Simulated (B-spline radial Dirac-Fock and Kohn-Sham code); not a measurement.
X-ray lines that fill the 3d3/2 vacancy in Ra

System: the Ra atom, configuration 1s2 2s2 2p6 3s2 3p6 3d10 4s2 4p6 4d10 4f14 5s2 5p6 5d10 6s2 6p6 7s2.

Level of theory: one-electron (LDA, Dirac) transition rates at Dirac-Fock energies; a B-spline atomic structure program.

| line | multipole | energy (eV) | width (meV) | share (%) |
| --- | --- | --- | --- | --- |
| Mζ2 (M4-N2) | E1 | 2186.1 | 5.24 | 3.95 |
| M4-N3 | E1 | 2365.4 | 0.496 | 0.374 |
| Mβ (M4-N6) | E1 | 2963.4 | 125 | 94.5 |
| M4-O2 | E1 | 3051.3 | 1.14 | 0.862 |
| M4-O3 | E1 | 3090.2 | 0.108 | 0.0816 |
| M4-P2 | E1 | 3233.4 | 0.188 | 0.142 |

The listed lines hold 100.0 % of the radiative rate. The radiative width is 0.132 eV in the length form and 0.133 eV in the velocity form; the two differ because the transition energies are not eigenvalue differences of the potential that gave the orbitals.

Values without a named source are computed, but for edge energies of neutral atoms, which are taken from tables.
